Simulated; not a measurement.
One start relaxed at several levels (unnamed code in def2-TZVP; the program runs unrestricted): [Si(Me)2]+, multiplicity 4.

```xyz
9

Si     0.0001     0.0102     1.2525
C      0.6001     1.3344     0.0091
H      0.1076     2.2906     0.2428
H      0.4124     1.0904    -1.0094
H      1.6461     1.5628     0.1385
C     -0.5820    -1.3785     0.0422
H      0.2424    -1.8325    -0.4911
H     -1.2562    -0.9511    -0.7482
H     -1.1706    -2.1262     0.5635
```
Charge +1, spin multiplicity 4.

Bonds are judged by distance (1.2 times the sum of covalent radii, 1.32 for bridging hydrogen, 1.5 where pieces are held stiffly; atoms across a flat four-ring of two O, N, S or halogen bridges, and doubly bridged s-block atoms, are not joined).

The multiplicity alone is fixed; the levels may sit in different spatial states.

```json
[
 {"level": "PBE", "first stationary point": "minimum", "lowering from it (kcal/mol)": "0.0", "final structure": "same bonds, bent, 99°", "point group": "C2v", "C–Si bonds (Å)": "2.041", "C–H bonds (Å)": "1.095 to 1.108", "lowest mode (cm⁻¹)": "122", "rough cost (core-s, shared machine)": "200"},
 {"level": "r2SCAN", "first stationary point": "minimum", "lowering from it (kcal/mol)": "0.0", "final structure": "same bonds, bent, 98°", "point group": "C2v", "C–Si bonds (Å)": "2.027", "C–H bonds (Å)": "1.087 to 1.101", "lowest mode (cm⁻¹)": "133", "rough cost (core-s, shared machine)": "300"},
 {"level": "B3LYP (VWN5)", "first stationary point": "minimum", "lowering from it (kcal/mol)": "0.0", "final structure": "same bonds, bent, 99°", "point group": "C2v", "C–Si bonds (Å)": "2.089", "C–H bonds (Å)": "1.086 to 1.095", "lowest mode (cm⁻¹)": "114", "rough cost (core-s, shared machine)": "300"},
 {"level": "PBE0", "first stationary point": "minimum", "lowering from it (kcal/mol)": "0.0", "final structure": "same bonds, bent, 98°", "point group": "C2v", "C–Si bonds (Å)": "[?]", "C–H bonds (Å)": "[?]", "lowest mode (cm⁻¹)": "[?]", "rough cost (core-s, shared machine)": "300"}
]
```

### Question
Estimate the withheld PBE0 entries.

### Answer

- PBE0, C–Si bonds (Å): 2.040
- PBE0, C–H bonds (Å): 1.087 to 1.099
- PBE0, lowest mode (cm⁻¹): 124

PBE: At this level the state lies 77.9 kcal/mol above the end found at multiplicity 2.
PBE: At the end point <S²> = 3.75.
r2SCAN: At this level the state lies 76.1 kcal/mol above the end found at multiplicity 2.
r2SCAN, B3LYP (VWN5), PBE0: At the end point <S²> = 3.76.
B3LYP (VWN5): At this level the state lies 79.5 kcal/mol above the end found at multiplicity 2.
PBE0: At this level the state lies 78.6 kcal/mol above the end found at multiplicity 2.
